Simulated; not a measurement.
Values are calculated unless marked as measured or tabulated.
O I, 8 electrons, occupied as [He] 2s2 2p3.5 3s0.5 (fractional occupations, a model configuration). Level of theory: scalar-relativistic Kohn-Sham, PBE, spin-polarised, spherical densities, point nucleus; open shells are filled with parallel spins first (a radial shooting solver on a logarithmic mesh with Libxc functionals).

Local quantities along the radius. ELF = 1/(1 + alpha^2) is the electron localisation function; alpha = (tau - tau_W)/tau_unif compares the Pauli kinetic energy density with that of the uniform gas (summed over spins). tau is taken from the large components.

```
   r/bohr * ELF (the largest magnitude, 1, reaches the edge; | marks zero)
  0.01044 |                                                      *
  0.01349 |                                                      *
  0.01728 |                                                      *
  0.02233 |                                                      *
  0.02884 |                                                      *
  0.03725 |                                                      *
  0.04812 |                                                      *
  0.06216 |                                                      *
   0.0803 |                                                      *
   0.1037 |                                                      *
   0.1329 |                                                      *
   0.1717 |                                                     *
   0.2218 |                                               *
   0.2865 |                      *
   0.3701 |      *
    0.478 |          *
   0.6175 |                                *
   0.7977 |                                             *
    1.022 |                                               *
     1.32 |                                              *
    1.706 |                                      *
    2.203 |                 *
    2.846 |  *
    3.676 |   *
    4.749 |                                     *
    6.135 |                                                      *
    7.861 |                                                      *
    10.15 |                                                      *
    13.12 |                                                      *
    16.94 |                                                      *
```

On this mesh the ELF has minima near r = 0.42, 3.2 bohr, which separate the shells, and maxima near 1.0 (0.88).

Time and hardware: the run behind this took 0.13 s (wall time) on one thread of Intel Xeon Platinum 8488C. The host was shared with other jobs, which can slow a run.
